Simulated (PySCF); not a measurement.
# Computed properties of CH₅GaO₂S, SMILES C[S][Ga]([OH])[OH]

CH₅GaO₂S, SMILES C[S][Ga]([OH])[OH]. The structure is a stationary point at B3LYP-D3(BJ)/def2-SVP. The structure was generated by enumeration; whether it is a known compound was not checked. Other conformers were not sampled. All values are computed for the isolated molecule unless a solvent is named; none is compared with measurement here.

**Structure.** The optimised structure has Cs symmetry. All 24 harmonic modes at B3LYP-D3(BJ)/def2-SVP (PySCF) are real, so it is a minimum. With heavy atoms numbered as in [Ga:1]([OH:2])([OH:4])[S:6][CH3:7], the shortest bond between them is Ga1–O2 at 1.788 Å and the longest Ga1–S6 at 2.187 Å.

**Vibrations.** The strongest infrared lines (harmonic, unscaled, degenerate partners summed) lie at 283 cm⁻¹ (233 km/mol, H 87 %, O 12 %), 715 cm⁻¹ (172 km/mol, O 71 %, Ga 24 %), 742 cm⁻¹ (102 km/mol, H 90 %, O 8 %). The softest mode is at 39 cm⁻¹ and the zero-point energy is 40.9 kcal/mol.

**Electronic structure.** B3LYP/def2-TZVP (PySCF) places the frontier levels at -6.87 and -1.22 eV, a gap of 5.65 eV, and gives a dipole moment of 2.39 D and a mean polarisability of 65.4 bohr³. PBE/def2-TZVP (PySCF) at the same geometry gives -5.89 and -1.79 eV, so its gap is 1.55 eV narrower. An orbital gap is neither the optical nor the fundamental gap.

**Excitations.** TDDFT-PBE0/def2-SVPD (PySCF) has S1 at 4.77 eV (260 nm, f = 0.010, weak); the most intense of the 10 singlets computed lies at 6.62 eV (f = 0.19). T1 (TDA) is at 4.47 eV. TDDFT-PBE/def2-SVPD (PySCF) puts S1 at 4.05 eV. No vertical singlet excitation falls in the visible range (under 3.1 eV).

**NMR.** GIAO shifts at B3LYP/pcSseg-1 (PySCF) (non-relativistic, atoms alike by connectivity averaged): ¹³C at 15.5 ppm against TMS; ¹H from 1.9 to 2.6 ppm against TMS.
